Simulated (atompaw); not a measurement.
## Np PAW (atompaw): all-electron and pseudo phase curves

```json
{
  "Element": "Np (Z = 93)",
  "Generator": "atompaw 4.2.0.5",
  "Type": "PAW",
  "Functional": "PBE",
  "Relativity": "scalar-relativistic",
  "Frozen core": "[Xe] 4f14 5d10 6s2",
  "Valence charge": "13",
  "Reference configuration": "5f4 6p6 6d1 7s2 7p0",
  "Partial waves": "7s (bound): rc 3.00 bohr; 7s channel at 0.35 Ry: rc 3.00 bohr; 6p (bound): rc 3.00 bohr; 7p (bound, empty): rc 2.80 bohr; 6d (bound): rc 2.95 bohr; 6d channel at 0.15 Ry: rc 2.95 bohr; 5f (bound): rc 3.00 bohr; 5f channel at 4.85 Ry: rc 1.15 bohr",
  "Local potential": "bessel scheme, radius 2.10 bohr",
  "Core correction": "smooth core density matched at 1.75 bohr",
  "Augmentation charge": "sinc compensation charge, radius 2.35 bohr; PAW radius 3.00 bohr; waves and projectors: custom rrkj vanderbiltortho"
}
```

The phase is arctan(r·u′/u) with u = r·R(r), unwrapped; energies in Ry, scanned from -4 to 5 Ry. A pole is an energy at which the radial function vanishes at the test radius. The pseudo phase is shifted by a multiple of π to meet the all-electron one at the reference energy, and phase errors are pseudo minus all-electron; the curves can meet again beyond the range given. Levels narrower than the energy grid can be missing from the lists of poles.

| channel | radius (bohr) | reference energy (Ry) | poles, all-electron | poles, pseudo | unbroken range about the reference energy with phases within 0.05 rad | phase error 1 Ry above the reference energy (rad) |
| --- | --- | --- | --- | --- | --- | --- |
| s | 3.02 | -0.32 | -3.62, 2.35 | -2.40, 2.24, 4.86 | -2.3 to 3.0 | -0.000 |
| p | 3.02 | -0.08 | -1.55, 4.14 | -1.55, 2.73 | below 0.8 | -0.088 |
| d | 3.02 | -0.17 | 0.83 | 0.83 | below 2.6 | -0.000 |
| f | 3.02 | -0.31 | -0.22, 3.85 | -0.21, 3.89 | below 0.6 | +0.051 |

Note: ghost state, extra bound levels that the all-electron valence spectrum of the same l lacks: s at -33.1 eV. A true bound ghost makes a file unfit for plane-wave use.

Phases in the d channel:

```json
{"E (Ry)": "-4.00", "all-electron": "1.397", "pseudo": "1.397"}
{"E (Ry)": "-3.52", "all-electron": "1.384", "pseudo": "1.384"}
{"E (Ry)": "-3.04", "all-electron": "1.367", "pseudo": "1.367"}
{"E (Ry)": "-2.56", "all-electron": "1.345", "pseudo": "1.345"}
{"E (Ry)": "-2.08", "all-electron": "1.313", "pseudo": "1.313"}
{"E (Ry)": "-1.60", "all-electron": "1.262", "pseudo": "1.262"}
{"E (Ry)": "-1.12", "all-electron": "1.162", "pseudo": "1.162"}
{"E (Ry)": "-0.64", "all-electron": "0.869", "pseudo": "0.869"}
{"E (Ry)": "-0.16", "all-electron": "-0.583", "pseudo": "-0.583"}
{"E (Ry)": "0.32", "all-electron": "-1.380", "pseudo": "-1.380"}
{"E (Ry)": "0.80", "all-electron": "-1.564", "pseudo": "-1.565"}
{"E (Ry)": "1.28", "all-electron": "-1.659", "pseudo": "-1.660"}
{"E (Ry)": "1.76", "all-electron": "-1.740", "pseudo": "-1.744"}
{"E (Ry)": "2.24", "all-electron": "-1.841", "pseudo": "-1.855"}
{"E (Ry)": "2.72", "all-electron": "-2.027", "pseudo": "-2.098"}
{"E (Ry)": "3.20", "all-electron": "-2.591", "pseudo": "-3.072"}
{"E (Ry)": "3.68", "all-electron": "-3.855", "pseudo": "-4.216"}
{"E (Ry)": "4.16", "all-electron": "-4.343", "pseudo": "-4.494"}
{"E (Ry)": "4.64", "all-electron": "-4.506", "pseudo": "-4.602"}
```

The phases are scanned on a grid, which can step over a narrow ghost, so a range of agreement may be shorter than given.

Timing: the atompaw run behind this took 11 s on one thread (processor not recorded).
